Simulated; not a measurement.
Species: neutral bohrium. Configuration: [Rn] 5f14 6d5 7s2.

All-electron calculation, Dirac Kohn-Sham, PBE, spin-unpolarised, spherical densities, finite nucleus; open shells fill j = l - 1/2 first; Fermi nuclear charge, rms radius 5.97 fm (estimated from 0.836 A^(1/3) + 0.57 fm). Program: a radial shooting solver on a logarithmic mesh with Libxc functionals.

Energy parts (hartree):
| part | energy |
|---|---|
| total | -41792.7760 |
| kinetic | 56862.7809 |
| electron-nucleus | -113162.6173 |
| Hartree | 15147.7951 |
| exchange-correlation | -640.7348 |

Orbitals (lengths in bohr, moments of r in powers of bohr):
| orbital | occ. | eigenvalue (hartree) | <r^2> | small-component weight |
|---|---|---|---|---|
| 1s1/2 | 2 | -6219.669 | 0.0001652 | 1.83e-01 |
| 2s1/2 | 2 | -1235.952 | 0.002367 | 4.47e-02 |
| 2p1/2 | 2 | -1201.401 | 0.001554 | 4.52e-02 |
| 2p3/2 | 4 | -893.0586 | 0.002704 | 3.52e-02 |
| 3s1/2 | 2 | -326.5412 | 0.01551 | 1.56e-02 |
| 3p1/2 | 2 | -309.9256 | 0.01364 | 1.57e-02 |
| 3p3/2 | 4 | -236.1652 | 0.01962 | 1.27e-02 |
| 3d3/2 | 4 | -210.1096 | 0.01443 | 1.26e-02 |
| 3d5/2 | 6 | -196.7953 | 0.01597 | 1.20e-02 |
| 4s1/2 | 2 | -90.54031 | 0.07005 | 6.00e-03 |
| 4p1/2 | 2 | -82.55448 | 0.06836 | 5.92e-03 |
| 4p3/2 | 4 | -61.93678 | 0.09294 | 4.79e-03 |
| 4d3/2 | 4 | -49.44635 | 0.08905 | 4.56e-03 |
| 4d5/2 | 6 | -45.95994 | 0.09623 | 4.32e-03 |
| 4f5/2 | 6 | -29.52309 | 0.08406 | 3.97e-03 |
| 4f7/2 | 8 | -28.51814 | 0.08727 | 3.87e-03 |
| 5s1/2 | 2 | -22.14506 | 0.2769 | 2.20e-03 |
| 5p1/2 | 2 | -18.68295 | 0.2902 | 2.09e-03 |
| 5p3/2 | 4 | -13.01815 | 0.3935 | 1.64e-03 |
| 5d3/2 | 4 | -7.96599 | 0.4568 | 1.40e-03 |
| 5d5/2 | 6 | -7.14536 | 0.4961 | 1.31e-03 |
| 5f5/2 | 6 | -1.36088 | 0.7987 | 8.55e-04 |
| 5f7/2 | 8 | -1.21095 | 0.8446 | 8.17e-04 |
| 6s1/2 | 2 | -3.52109 | 1.246 | 5.87e-04 |
| 6p1/2 | 2 | -2.37952 | 1.480 | 4.95e-04 |
| 6p3/2 | 4 | -1.36810 | 2.231 | 3.29e-04 |
| 6d3/2 | 4 | -0.18442 | 5.418 | 1.43e-04 |
| 6d5/2 | 1 | -0.12625 | 6.747 | 1.17e-04 |
| 7s1/2 | 2 | -0.25905 | 9.671 | 7.14e-05 |

The highest occupied level is 6d5/2 at -3.435 eV. Summed over all electrons, <r^2> = 84.29 bohr^2, which gives a Langevin (diamagnetic) susceptibility term of -66.8 x 10^-6 cm^3/mol. The density falls to 0.001 e/bohr^3 at r = 4.71 bohr. For comparison, the ionisation energy in NIST's Atomic Spectra Database is 7.7 eV (semi-empirical). In exact Kohn-Sham theory the highest level is minus the ionisation energy, but local and semilocal functionals leave it too shallow, through self-interaction and a potential that decays too fast; potentials with the right tail come closer.

Beside tabulated values, note that spin-unpolarised runs miss the spin-polarisation part of the exchange energy of open shells.

Timing: the run behind this took 0.22 s of wall time on one thread (processor not recorded).
